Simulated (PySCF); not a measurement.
In(H)2(F)(NH3) (FH5InN), SMILES N.[InH2][F] (of its parts, which are bonded in the computed structure), neutral, multiplicity 1.

Geometry: B3LYP-D3(BJ)/def2-SVP. The def2 effective core potentials stand for the cores of In; spin–orbit coupling is left out.

Computed with B3LYP/def2-TZVPD run with PySCF.

Symmetry labels are those of the subgroup Cs that the program uses (full group Cs).

List the valence orbital energies around the gap with their symmetry. (An estimate is asked for; the answer gives what the named calculation found.)


```json
[
 {"orbital": "HOMO−7", "symmetry": "A\"", "energy (eV)": "-14.46"},
 {"orbital": "HOMO−6", "symmetry": "A'", "energy (eV)": "-14.41"},
 {"orbital": "HOMO−5", "symmetry": "A'", "energy (eV)": "-11.91"},
 {"orbital": "HOMO−4", "symmetry": "A'", "energy (eV)": "-9.56"},
 {"orbital": "HOMO−3", "symmetry": "A\"", "energy (eV)": "-9.19"},
 {"orbital": "HOMO−2", "symmetry": "A'", "energy (eV)": "-8.99"},
 {"orbital": "HOMO−1", "symmetry": "A'", "energy (eV)": "-8.75"},
 {"orbital": "HOMO", "symmetry": "A\"", "energy (eV)": "-7.80"},
 {"orbital": "LUMO", "symmetry": "A'", "energy (eV)": "-0.99"},
 {"orbital": "LUMO+1", "symmetry": "A'", "energy (eV)": "-0.38"},
 {"orbital": "LUMO+2", "symmetry": "A'", "energy (eV)": "0.05"},
 {"orbital": "LUMO+3", "symmetry": "A'", "energy (eV)": "0.31"}
]
```
